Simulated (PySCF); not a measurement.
C6H6O, SMILES C1OCC=1CC#C. Atoms are numbered in the order given.

```xyz
13

C      2.3585    -0.9568    -1.6085
C      1.6284    -1.0177    -0.6443
C      0.7153    -1.0816     0.5032
C     -0.3307    -0.0170     0.4787
C     -0.7783     0.9735     1.2708
O     -1.7646     1.4786     0.4442
C     -1.3683     0.4457    -0.5216
H      3.0124    -0.9032    -2.4580
H      1.2925    -0.9975     1.4399
H      0.2487    -2.0854     0.5238
H     -0.5830     1.4101     2.2530
H     -2.2098    -0.2334    -0.7319
H     -0.9937     0.9035    -1.4501
```

Geometry optimised at B3LYP-D3(BJ)/def2-SVP. The structure was generated by enumeration, and PubChem lists no compound with its InChIKey, so it may never have been made. One conformer was computed; it need not be the lowest.

Method: PySCF with B3LYP-D3(BJ)/def2-SVP.

Frequencies are harmonic and unscaled.

Computed normal modes with their intensities:
```json
[
 {"mode": "1", "ν (cm⁻¹)": "57", "IR (km/mol)": "0.5", "moving atoms (share of kinetic energy)": "C 68 %, H 29 %"},
 {"mode": "2", "ν (cm⁻¹)": "101", "IR (km/mol)": "0.1", "moving atoms (share of kinetic energy)": "C 67 %, O 20 %, H 14 %"},
 {"mode": "3", "ν (cm⁻¹)": "275", "IR (km/mol)": "0.3", "moving atoms (share of kinetic energy)": "C 65 %, H 22 %, O 13 %"},
 {"mode": "4", "ν (cm⁻¹)": "312", "IR (km/mol)": "5.3", "moving atoms (share of kinetic energy)": "C 75 %, H 21 %"},
 {"mode": "5", "ν (cm⁻¹)": "339", "IR (km/mol)": "8.3", "moving atoms (share of kinetic energy)": "C 66 %, H 34 %"},
 {"mode": "6", "ν (cm⁻¹)": "437", "IR (km/mol)": "20.4", "moving atoms (share of kinetic energy)": "H 47 %, C 35 %, O 18 %"},
 {"mode": "7", "ν (cm⁻¹)": "497", "IR (km/mol)": "9.8", "moving atoms (share of kinetic energy)": "C 77 %, H 16 %"},
 {"mode": "8", "ν (cm⁻¹)": "692", "IR (km/mol)": "38.3", "moving atoms (share of kinetic energy)": "H 78 %, C 22 %"},
 {"mode": "9", "ν (cm⁻¹)": "703", "IR (km/mol)": "33.0", "moving atoms (share of kinetic energy)": "H 74 %, C 25 %"},
 {"mode": "10", "ν (cm⁻¹)": "730", "IR (km/mol)": "7.5", "moving atoms (share of kinetic energy)": "C 73 %, H 21 %"},
 {"mode": "11", "ν (cm⁻¹)": "867", "IR (km/mol)": "8.3", "moving atoms (share of kinetic energy)": "H 57 %, C 40 %"},
 {"mode": "12", "ν (cm⁻¹)": "896", "IR (km/mol)": "18.9", "moving atoms (share of kinetic energy)": "C 39 %, H 38 %, O 23 %"},
 {"mode": "13", "ν (cm⁻¹)": "910", "IR (km/mol)": "27.5", "moving atoms (share of kinetic energy)": "C 40 %, O 30 %, H 29 %"},
 {"mode": "14", "ν (cm⁻¹)": "952", "IR (km/mol)": "8.8", "moving atoms (share of kinetic energy)": "C 77 %, H 18 %"},
 {"mode": "15", "ν (cm⁻¹)": "984", "IR (km/mol)": "39.2", "moving atoms (share of kinetic energy)": "C 58 %, H 26 %, O 16 %"},
 {"mode": "16", "ν (cm⁻¹)": "1001", "IR (km/mol)": "10.8", "moving atoms (share of kinetic energy)": "H 60 %, C 38 %"},
 {"mode": "17", "ν (cm⁻¹)": "1062", "IR (km/mol)": "69.7", "moving atoms (share of kinetic energy)": "C 54 %, H 31 %, O 15 %"},
 {"mode": "18", "ν (cm⁻¹)": "1109", "IR (km/mol)": "2.3", "moving atoms (share of kinetic energy)": "H 87 %"},
 {"mode": "19", "ν (cm⁻¹)": "1174", "IR (km/mol)": "0.7", "moving atoms (share of kinetic energy)": "H 71 %, C 28 %"},
 {"mode": "20", "ν (cm⁻¹)": "1229", "IR (km/mol)": "6.7", "moving atoms (share of kinetic energy)": "H 80 %, C 16 %"},
 {"mode": "21", "ν (cm⁻¹)": "1284", "IR (km/mol)": "39.9", "moving atoms (share of kinetic energy)": "H 57 %, C 34 %, O 9 %"},
 {"mode": "22", "ν (cm⁻¹)": "1302", "IR (km/mol)": "1.8", "moving atoms (share of kinetic energy)": "C 66 %, H 34 %"},
 {"mode": "23", "ν (cm⁻¹)": "1345", "IR (km/mol)": "7.3", "moving atoms (share of kinetic energy)": "H 47 %, C 45 %, O 8 %"},
 {"mode": "24", "ν (cm⁻¹)": "1425", "IR (km/mol)": "6.0", "moving atoms (share of kinetic energy)": "H 92 %"},
 {"mode": "25", "ν (cm⁻¹)": "1459", "IR (km/mol)": "2.5", "moving atoms (share of kinetic energy)": "H 88 %, C 11 %"},
 {"mode": "26", "ν (cm⁻¹)": "1729", "IR (km/mol)": "10.1", "moving atoms (share of kinetic energy)": "C 94 %"},
 {"mode": "27", "ν (cm⁻¹)": "2230", "IR (km/mol)": "3.3", "moving atoms (share of kinetic energy)": "C 91 %, H 9 %"},
 {"mode": "28", "ν (cm⁻¹)": "2997", "IR (km/mol)": "17.7", "moving atoms (share of kinetic energy)": "H 94 %"},
 {"mode": "29", "ν (cm⁻¹)": "3060", "IR (km/mol)": "8.3", "moving atoms (share of kinetic energy)": "H 91 %, C 9 %"},
 {"mode": "30", "ν (cm⁻¹)": "3062", "IR (km/mol)": "18.8", "moving atoms (share of kinetic energy)": "H 95 %"},
 {"mode": "31", "ν (cm⁻¹)": "3133", "IR (km/mol)": "12.2", "moving atoms (share of kinetic energy)": "H 90 %, C 10 %"},
 {"mode": "32", "ν (cm⁻¹)": "3218", "IR (km/mol)": "5.1", "moving atoms (share of kinetic energy)": "H 91 %, C 9 %"},
 {"mode": "33", "ν (cm⁻¹)": "3471", "IR (km/mol)": "71.1", "moving atoms (share of kinetic energy)": "H 86 %, C 14 %"}
]
```
